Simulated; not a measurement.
Calculated with an electronic-structure code (gas phase, PBE0-D4/def2-TZVP geometries, no zero-point term in ΔE). CCSD(T)/CBS is the MP2 limit (def2-TZVPP, def2-QZVPP) plus CCSD(T) − MP2 in def2-TZVPP, frozen cores. This one scheme is used for every species. For Ga outer-core shells are correlated without core-valence functions, which leaves a few kJ/mol of doubt a bond. Scalar relativity is left out up to krypton. One conformer a species, not always the lowest.

Consider the cleavage of the Ga–Si bond: `N#C[SiH2][GaH2]` + `CCO` → `CC[O][GaH2]` + `N#C[SiH3]`.

```csv
level,ΔE (kJ/mol)
MP2/CBS(def2),-53.2
CCSD/CBS(def2),-45.5
```

(1) What does CCSD(T)/CBS give? (Estimate.)

(2) What do rigid-rotor, harmonic-oscillator terms from PBE0-D4/def2-TZVP frequencies (298.15 K, 1 bar) make of the CCSD(T)/CBS value? (Estimate.)

Largest T1 diagnostic among the species: 0.014.

Results:

(1) The calculation gave: -46.8 kJ/mol. The listed levels differ from it by -6.4, 1.3 kJ/mol.

(2) Computed: ΔZPE = -5.6 kJ/mol, ΔH = -54.0 kJ/mol, ΔS = -24 J/(mol·K), ΔG = -46.7 kJ/mol. Modes under 50 cm⁻¹ make the entropy rough.

Leaving LDA and LC-ωPBE aside and taking each functional with its dispersion term where it has one, the values, not all of them listed here, spread over 19.8 kJ/mol, from CAM-B3LYP-D4 to HSE06-D4. LDA lies −7.7 kJ/mol from PBE without D4. At CCSD(T), def2-SVP lies −13.4 kJ/mol from the extrapolated value and def2-TZVPP −1.9 kJ/mol.

CCSD(T)/CBS has its own doubt, a few kJ/mol and more with outer-core shells, so smaller differences from it don't rank the levels.

Wall times of runs on species here (6 to 11 atoms): PBE0-D4/def2-TZVPP single point (4 runs), 0.65 to 4.4 s each; B3LYP-D4/def2-TZVPP single point (4 runs), 0.95 to 7 s each; MP2/def2-QZVPP single point (3 runs), 15 to 35 s each; PBE0-D4/def2-TZVP vibrational analysis (4 runs), 17 s to 2.8 min each. They ran on 2 to 4 threads of Arm Neoverse V1 or Arm Neoverse V2 (where recorded). Some hosts were shared with other jobs. The program was a development build.
